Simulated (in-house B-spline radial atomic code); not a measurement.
## Ionising Cf³⁺ with different functionals

Computed with a B-spline radial code for spherical atoms: four-component Dirac-Coulomb Hamiltonian, Fermi nucleus of rms radius 5.84348 fm, spin-restricted, spherical fractional occupations for the functionals. The ionisation energy is the difference of two self-consistent energies, [Rn] 5f9 → [Rn] 5f8, without Breit or QED terms; ε is the level of the shell that loses the electron (mean over j). The electron is taken from both j subshells in proportion to 2j + 1, so the result is a j average, not the step between ground levels.

Hybrids are left out here: with spherical fractional occupations of an open shell their exact exchange keeps a self-interaction that integer-occupation calculations don't have.

```csv
method,rung,ΔSCF (eV),-ε(5f) (eV)
LDA VWN5,LDA,40.71,32.83
relativistic LDA,LDA,40.89,33.00
LDA PW92,LDA,40.71,32.83
LDA exchange-only,LDA,38.95,31.13
PBE,GGA,40.44,32.56
PBEsol,GGA,40.48,32.59
BLYP,GGA,40.22,32.36
RPBE,GGA,40.39,32.51
PW91,GGA,40.52,32.64
BP86,GGA,?,?
AM05,GGA,40.49,32.60
OLYP,GGA,?,?
```

(1) What does OLYP give?

(2) What does BP86 give?

(3) How do they compare with the NIST value?

Answers

(1) ΔSCF 40.78 eV, and -ε(5f) = 32.84 eV.

(2) ΔSCF 40.53 eV, and -ε(5f) = 32.65 eV.

(3) NIST lists 37.7 eV ± 0.4 (semi-empirical, ground level to ground level). Errors run from +1.25 to +3.19 eV. The correlated functionals all miss on the same side by more than they spread, so the cause is common to them (Breit-QED terms, spin polarisation, the choice among j levels, multiplet and fine-structure energies, or a listed next ion that isn't the cheapest removal here) and closeness doesn't rank the functionals.

Cost: 12 timed runs behind this needed 2.2 to 2.6 s of wall time each (median 2.3 s), on one thread (processor not recorded).
